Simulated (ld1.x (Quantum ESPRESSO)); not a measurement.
# Pseudopotential generation for scandium (Sc): RRKJ, PBE, scalar-relativistic.

| Property | Result |
| --- | --- |
| Element | scandium |
| Generator | ld1.x (Quantum ESPRESSO) 7.5 |
| Type | norm-conserving RRKJ (Kleinman–Bylander form) |
| Functional | PBE |
| Relativity | scalar-relativistic |
| Frozen core | [Ar] |
| Valence charge | 3 |
| Reference configuration | 3d1 4s2 4p0 |
| Partial waves | 4s (bound): rc 2.45 bohr; 4p (bound, empty): rc 2.90 bohr; 3d (bound): rc 1.45 bohr |
| Local potential | the d channel |
| Core correction | none |

Is a potential produced?

No. ld1.x (Quantum ESPRESSO) 7.5 stopped with "compute_chi: n is too large": the Bessel-function wave could not be built (negative determinant in compute_phi), and the routine for χ then failed on it.

The calculation behind this lasted 0.08 s of wall time on one thread (processor not recorded).
